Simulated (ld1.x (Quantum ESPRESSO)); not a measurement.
**Th (Z = 90): excitation energies, all-electron against TM**

thorium (Th), norm-conserving Troullier–Martins (Kleinman–Bylander form), made with ld1.x (Quantum ESPRESSO) 7.5 (LDA (PZ), scalar-relativistic). Core [Xe] 4f14 5d10, reference 5f0 6s2 6p6 6d2 7s2 7p0. Waves: 6s (bound): rc 1.85 bohr; 6p (bound): rc 3.00 bohr; 6d (bound): rc 3.95 bohr; 5f (bound, empty): rc 2.10 bohr. Local part: all-electron potential smoothed inside 2.60 bohr (lloc = -1). Core correction: none.

Occupied shells without a wave of their own: 7s. They enter only through the test configuration that unscreens the potential.

Energies are relative to the spin-unpolarised reference configuration 5f0 6s2 6p6 6d2 7s2 7p0; without spin polarisation the order of configurations can differ from experiment. Spin-polarised rows fill each open shell by Hund’s rule, majority spin first.

| valence configuration | charge | ΔE all-electron (eV) | error AE − PS (meV) |
| --- | --- | --- | --- |
| 5f0 6s2 6p6 6d2 7s0 7p0 | +2 | 19.575 | +987 |
| 5f0 6s2 6p6 6d1 7s0 7p0 | +3 | 38.604 | +1328 |
| 5f0 6s2 6p5 6d2 7s2 7p0 | +1 | 27.803 | -65 |
| 5f1 6s2 6p6 6d1 7s2 7p0 | 0 | 0.147 | -2.2 |
| 5f1 6s2 6p6 6d2 7s0 7p0 | +1 | 8.201 | +607 |
| 5f0 6s2 6p6 6d2.5 7s1.5 7p0 | 0 | 0.706 | +148 |
| 5f0 6s2 6p6 6d2 7s1 7p0 (spin-polarised) | +1 | 6.192 | +405 |

**Question.** What are ΔE and the potential's error for 5f0 6s2 6p6 6d2 7s2 7p0 (spin-polarised)?

**Answer.** ΔE = -0.354 eV all-electron; the error (AE − PS) is +13 meV.

**Question.** What are ΔE and the potential's error for 5f0 6s2 6p6 6d2 7s1 7p0?

**Answer.** ΔE = 7.094 eV all-electron; the error (AE − PS) is +396 meV.

Levels in the configuration 5f0 6s2 6p6 6d1 7s0 7p0:

```tsv
level	all-electron (eV)	pseudo (eV)
6s	-68.523	-67.939
6p	-45.435	-44.927
6d	-23.079	-22.706
```

The 7s level has no wave, so the channel is fitted at the deeper level alone: the likely source of the large errors.

The potential misses its own reference levels by up to 0.3 eV.

Cost: the run behind this took 4.1 s of wall time on one thread (processor not recorded).
